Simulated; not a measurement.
Consider the substitution at a C–Zn bond: `CC[CH2][ZnH]` + HCl → `CCCCl` + `[ZnH2]`.

Calculated with an electronic-structure code (gas phase, PBE0-D4/def2-TZVP geometries, no zero-point term in ΔE). CCSD(T)/CBS is the MP2 limit (def2-TZVPP, def2-QZVPP) plus CCSD(T) − MP2 in def2-TZVPP, frozen cores. This one scheme is used for every species. DFT in def2-TZVPP. B3LYP here is the variant with VWN-RPA as its local correlation; programs differ in this. Scalar relativity is left out up to krypton. Each species was taken in one conformer, which may not be the lowest.

`CC[CH2][ZnH]`:

Cartesian coordinates in Å:
```
C -0.149 -1.117 -0.896
C 0.730 0.071 -0.543
C 0.482 0.603 0.867
Zn -1.355 1.171 1.237
H -1.211 -0.844 -0.885
H 0.076 -1.510 -1.890
H -0.015 -1.931 -0.178
H 1.782 -0.226 -0.652
H 0.572 0.867 -1.279
H 0.742 -0.169 1.602
H 1.147 1.449 1.078
H -2.800 1.635 1.541
```

HCl:

Cartesian coordinates in Å:
```
Cl 0.530 0.350 0.073
H -0.530 -0.350 -0.073
```

`CCCCl`:

Z-matrix (Å, degrees):
```
C
C 1 1.517
H 1 1.091 2 111.0
H 1 1.092 2 111.0 3 120.1
H 1 1.094 2 111.1 3 -120.0
C 2 1.511 1 114.0 3 61.1
H 2 1.094 1 110.4 3 -61.9
H 2 1.097 1 109.9 3 -179.2
Cl 6 1.790 2 112.2 1 -64.7
H 6 1.089 2 111.6 1 176.4
H 6 1.091 2 111.6 1 54.3
```

`[ZnH2]`:

Cartesian coordinates in Å:
```
Zn 0.000 0.000 0.000
H 0.411 -0.598 -1.363
H -0.411 0.598 1.363
```

```json
{"level": "B3LYP-D4", "ΔE (kJ/mol)": "23.0", "difference from CCSD(T)/CBS": "-7.6"}
{"level": "PBE", "ΔE (kJ/mol)": "26.4", "difference from CCSD(T)/CBS": "-4.2"}
{"level": "r2SCAN", "ΔE (kJ/mol)": "25.7", "difference from CCSD(T)/CBS": "-4.9"}
{"level": "B3LYP", "ΔE (kJ/mol)": "22.7", "difference from CCSD(T)/CBS": "-7.9"}
{"level": "HF/def2-TZVPP", "ΔE (kJ/mol)": "7.6", "difference from CCSD(T)/CBS": "-23.0"}
{"level": "MP2/def2-TZVPP", "ΔE (kJ/mol)": "35.2", "difference from CCSD(T)/CBS": "4.6"}
{"level": "SCS-MP2/def2-TZVPP", "ΔE (kJ/mol)": "29.0", "difference from CCSD(T)/CBS": "-1.6"}
{"level": "HF/def2-QZVPP", "ΔE (kJ/mol)": "8.1", "difference from CCSD(T)/CBS": "-22.5"}
{"level": "MP2/def2-QZVPP", "ΔE (kJ/mol)": "35.5", "difference from CCSD(T)/CBS": "4.9"}
{"level": "HF/CBS(def2)", "ΔE (kJ/mol)": "8.2", "difference from CCSD(T)/CBS": "-22.4"}
{"level": "CCSD(T)/CBS", "ΔE (kJ/mol)": "30.6", "difference from CCSD(T)/CBS": "0"}
```

Largest T1 diagnostic among the species: 0.016.

In def2-TZVPP, CCSD(T) changes the Hartree–Fock value by +22.8 kJ/mol (the triples alone add +1.5 kJ/mol) and MP2 by +27.6 kJ/mol.

Wall-clock times of runs on species here (2 to 12 atoms): CCSD(T)/def2-QZVPP single point, 0.95 s on 2 threads; PBE0-D4/def2-TZVPP single point (4 runs), 0.2 to 4.2 s each on 2 to 4 threads; B3LYP-D4/def2-TZVPP single point (4 runs), 0.25 to 7 s each on 2 to 4 threads; PBE0-D4/def2-TZVP relaxation (4 runs), 0.65 to 25 s each on 2 to 4 threads; MP2/def2-QZVPP single point, 34 s on 2 threads; CCSD(T)/def2-TZVPP single point (2 runs), 0.25 s to 7.6 min each on 2 threads. The processor was Arm Neoverse V1 (where recorded). Some hosts were shared, and the program was a development build.
